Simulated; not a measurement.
A geometry optimisation was started from the structure below. F2H4OSi2 (intended: SMILES F[SiH2]O[SiH2]F), torsions set: F1-Si2-O3-Si4 = 120 deg, Si2-O3-Si4-F5 = 120 deg.

```xyz
9

F      2.6718     0.0893    -0.3922
Si     1.1219     0.7435    -0.2800
O      0.0086    -0.3029    -1.0721
Si    -1.1298    -0.7871     0.1248
F     -2.6839    -0.3089    -0.3273
H      0.7689     0.8809     1.1424
H      1.1203     2.0677    -0.9227
H     -1.0910    -2.2450     0.3288
H     -0.7867    -0.1374     1.3983
```
Charge 0, spin multiplicity 1.

The numbers are results of PBE0/def2-TZVP, restricted, not measurements.

After 20 energy evaluations the energy has fallen by 99.1 kJ/mol and the intended bonds are there. The end point (C2): very flat minimum (lowest mode 19 cm⁻¹; its symmetry is not resolved). The set torsions now read 101, 101°.

Final geometry:
```xyz
9

F      2.5951     0.0826    -0.1795
Si     1.2456     0.9201    -0.2817
O      0.0034    -0.1154    -0.3999
Si    -1.2451    -0.9341     0.2328
F     -2.5931    -0.1854    -0.1614
H      1.1285     1.7250     0.9532
H      1.3101     1.7343    -1.5097
H     -1.2859    -2.2828    -0.3626
H     -1.1585    -0.9443     1.7089
```

Bonds are judged by distance (1.2 times the sum of covalent radii, 1.32 for bridging hydrogen, 1.5 where pieces are held stiffly; atoms across a flat four-ring of two O, N, S or halogen bridges, and doubly bridged s-block atoms, are not joined).
